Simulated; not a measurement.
Cost and result up the ladder for Ga(IMe)H3 (C5H11GaN2) (19 atoms). Total charge 0; singlet. Geometry: PBE0-D4/def2-SVP.

Cartesian coordinates in Å:
```
C 0.109 0.222 -0.023
C -2.134 1.214 -0.373
C -1.639 -1.179 0.148
C -0.510 -1.902 0.372
C 1.942 -1.375 0.395
Ga 1.361 1.861 -0.315
N -1.234 0.115 -0.091
N 0.543 -1.023 0.267
H -2.699 1.014 -1.295
H -2.834 1.356 0.462
H -1.531 2.122 -0.504
H -2.684 -1.477 0.144
H -0.375 -2.955 0.601
H 2.476 -0.543 0.873
H 2.034 -2.277 1.014
H 2.388 -1.557 -0.594
H 2.199 1.884 1.042
H 0.379 3.092 -0.540
H 2.209 1.409 -1.585
```

The program on 4 threads of Arm Neoverse V1 on a shared host. Times are rough, and most runs start from the orbitals of an earlier one. PBE0-D4/def2-TZVP serves as the yardstick here, not as an exact answer. Differences are given only for rows in sets of like size (and for xTB, whose basis is part of the method), since another set adds its own error. Binding counts from free atoms at the same level (C triplet, Ga doublet, N quartet, H doublet; other spins of the atoms weren't run), without zero-point energy or a counterpoise term.

HSE06 is defined as in plane-wave codes, on full-range PBE exchange. Correlated methods freeze 16 core orbitals; core or outer-core shells of Ga are correlated, in sets that lack core-valence functions. Another isomer (singlet) lies 2.30 eV lower at PBE0-D4/def2-TZVP; other spin states weren't run for this one.

Correlated methods converge slowly with the basis.

| level | functions | binding energy per atom (eV) | difference from PBE0-D4/def2-TZVP (eV) |
| --- | --- | --- | --- |
| MP2/def2-TZVP | 331 | 3.90 | -0.12 |
| HSE06-D4/def2-TZVP | 331 | 4.02 | 0.00 |
| PBE-D4/def2-SVP | 185 | 4.15 | – |
| PBE0-D4/def2-SVP | 185 | 4.08 | – |
| revPBE-D4/def2-TZVP | 331 | 4.00 | -0.02 |
| PBE0-D4/def2-TZVP | 331 | 4.02 | 0.00 |
| PBE-D4/def2-TZVP (with forces) | 331 | 4.10 | 0.08 |
| r2SCAN-D4/def2-TZVP | 331 | 3.99 | -0.03 |

Estimate how long each takes.

PBE-D4/def2-SVP 3.2 s; PBE0-D4/def2-SVP 5.5 s; revPBE-D4/def2-TZVP 7 s; PBE-D4/def2-TZVP (with forces) 8 s; r2SCAN-D4/def2-TZVP 13 s; HSE06-D4/def2-TZVP 14 s; PBE0-D4/def2-TZVP 16 s; MP2/def2-TZVP 19 s. On shared hardware such times vary by a factor of up to 3.
